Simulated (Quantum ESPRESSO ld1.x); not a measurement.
Values are calculated unless marked as measured or tabulated.
One sound ld1.x (Quantum ESPRESSO 7.5) input for the protactinium ion Pa3+ gives E = -27204.582 hartree in 32 iterations:

```
 &input
    zed=91.0,
    iswitch=1,
    rel=1,
    dft='PBE',
    config='[Rn] 5f2',
    prefix='ld1',
    max_out_wfc=37,
    file_charge='ld1.rho',
 /
```

Changed or added lines, one case at a time, and what came of them:

- lsd=1: silently wrong. The run ends normally, but in this build (ld1.x 7.5) Etot and Exc of a spin-polarised run lack the gradient corrections of exchange and correlation and come out near their LSDA values (nitrogen, PBE: -54.132 hartree against -54.536 from two other codes). The eigenvalues and orbitals are those of the GGA; the energies must not be used.
- config='[Rn] 5f2 8s1': refused. The program stops in el_config with "wrong main quantum number": the config string takes n from 1 to 7 alone.
- rmax=5000.0: harmless. The energy moves by less than 1e-5 hartree against the default mesh (-27204.582 hartree).
- zed=118.0: refused. The program stops in ld1_readin with "wrong nuclear charge zed: 118.00": zed must lie above 0 and at most 103.
- tr2=1e-2: inaccurate. The cycle stops early, after 7 iterations, and the energy is off by +1.7 hartree against the sound run.
- isic=1 latt=1: refused. The program stops in ld1_readin with "isic and latter correction not allowed": the two corrections exclude each other.
- beta=0.01: not converged. So little new potential is mixed in that the limit of 200 iterations comes first; the energy is off by -0.001194 hartree.
